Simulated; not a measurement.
cis-MnCl2(en)2 (C₄H₁₆Cl₂MnN₄), relaxed as a sextet with UKS PBE-D4/def2-SVP, starting from the GFN2-xTB geometry. Force threshold 0.03 eV/Å.

Another isomer (sextet) lies 0.32 eV lower at PBE0-D4/def2-TZVP; other spin states weren't run for this one.

Start:

Cartesian coordinates in Å:
```
C 1.405 -2.357 -0.914
C 0.394 -3.069 -0.012
C -0.622 2.997 -0.473
C -1.875 2.194 -0.112
Cl 2.711 0.295 1.186
Cl -0.866 0.324 2.823
Mn 0.477 0.160 1.032
N 0.931 -1.000 -1.192
N 0.286 -2.322 1.236
N 0.461 2.578 0.409
N -1.606 0.768 -0.305
H 0.236 -1.015 -1.933
H 1.711 -0.419 -1.489
H 1.566 -2.943 -1.830
H 2.353 -2.270 -0.377
H -0.587 -3.071 -0.496
H 0.710 -4.111 0.141
H 1.126 -2.461 1.797
H -0.512 -2.619 1.789
H 0.303 2.940 1.349
H 1.363 2.918 0.090
H -0.842 4.072 -0.397
H -0.331 2.772 -1.503
H -2.094 2.346 0.948
H -2.729 2.547 -0.707
H -1.694 0.524 -1.287
H -2.276 0.220 0.228
```

```csv
step,energy (eV),largest force component (eV/Å),SCF passes
1,-66691.1685,0.972,42
2,-66691.4786,0.642,22
3,-66691.5768,0.233,23
4,-66691.6096,0.168,19
5 (rejected),-66691.5914,0.428,19
6,-66691.6227,0.094,19
7 (rejected),-66691.6119,0.288,18
8,-66691.6268,0.045,19
9 (rejected),-66691.6247,0.150,19
10,-66691.6289,0.014,20
11,-66691.6299,0.014,20
12,-66691.6304,0.024,19
```

Force components are those of the run's own axes.

End:

Cartesian coordinates in Å:
```
C 1.372 -2.330 -0.961
C 0.396 -2.950 0.048
C -0.562 2.896 -0.406
C -1.884 2.157 -0.159
Cl 2.789 0.208 0.906
Cl -1.148 0.346 2.673
Mn 0.357 0.119 0.770
N 0.983 -0.950 -1.293
N 0.365 -2.117 1.249
N 0.444 2.391 0.527
N -1.713 0.702 -0.310
H 0.468 -0.892 -2.180
H 1.827 -0.359 -1.343
H 1.460 -2.987 -1.854
H 2.374 -2.273 -0.485
H -0.628 -2.971 -0.385
H 0.686 -4.011 0.238
H 1.241 -2.183 1.786
H -0.420 -2.302 1.886
H 0.253 2.686 1.495
H 1.414 2.641 0.297
H -0.736 3.996 -0.336
H -0.207 2.692 -1.441
H -2.189 2.334 0.894
H -2.679 2.574 -0.815
H -2.018 0.367 -1.231
H -2.245 0.217 0.430
```

By distances, no bond broke or formed. The bond that changes most is Mn7–N10, from 2.50 to 2.29 Å (atoms count from 1).

The force fell under the threshold at step 10, but the optimiser went on. No frequencies were taken in this run, so the end may be a saddle point.

Hardware: 2 threads of AMD EPYC 7R13 on a shared host and a share (18 GiB) of an NVIDIA H100 80GB HBM3. Wall time 47 s, peak host memory 0.93 GiB.
